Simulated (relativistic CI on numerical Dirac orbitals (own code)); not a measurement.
## Lr⁴⁺: 5d photoemission

Computed with this model: Dirac-Coulomb-Breit CI, orbitals from a KLI potential per configuration, model QED, valence Slater integrals scaled by 0.8, multiplet model of photoemission in the sudden approximation; configurations [Rn] 5f13 → [Xe] 4f14 5d9 5f13 6s2 6p6; 300 K; Lorentzian 1.12 eV and Gaussian 0.6 eV FWHM. Energies are those of the free ion, without screening or charge transfer. The energies are binding energies and can lie tens of eV above those of solids. S is read from ⟨S²⟩ = S(S + 1).

Field parameters in Wybourne normalisation; cubic f-shell fields have B⁴₄ = √(5/14) B⁴₀ and B⁶₄ = −√(7/2) B⁶₀. The field is a parameter set, without covalency.

free ion: ground-state S = 0.50, centroid 220.43 eV. Peaks (eV, height): 209.2 (100), 212.6 (39), 214.6 (57), 217.4 (86), 230.8 (75), 234.6 (66).

Oh, B40 = 7860, B60 = 1050 cm⁻¹: ground-state S = 0.50, centroid 220.43 eV. Peaks (eV, height): 209.4 (100), 212.8 (35), 214.6 (52), 217.4 (76), 231.0 (80), 234.8 (60).

Strongest unbroadened transitions for free ion:

```csv
Energy (eV),Relative strength
209.10,100.0
210.16,66.9
212.67,32.7
214.41,35.3
214.70,21.4
214.92,4.7
216.95,5.9
216.99,33.9
217.46,14.5
217.60,59.0
218.89,8.3
229.17,4.1
230.54,62.8
231.44,51.0
231.87,3.9
232.62,34.4
234.71,74.9
236.11,1.5
```
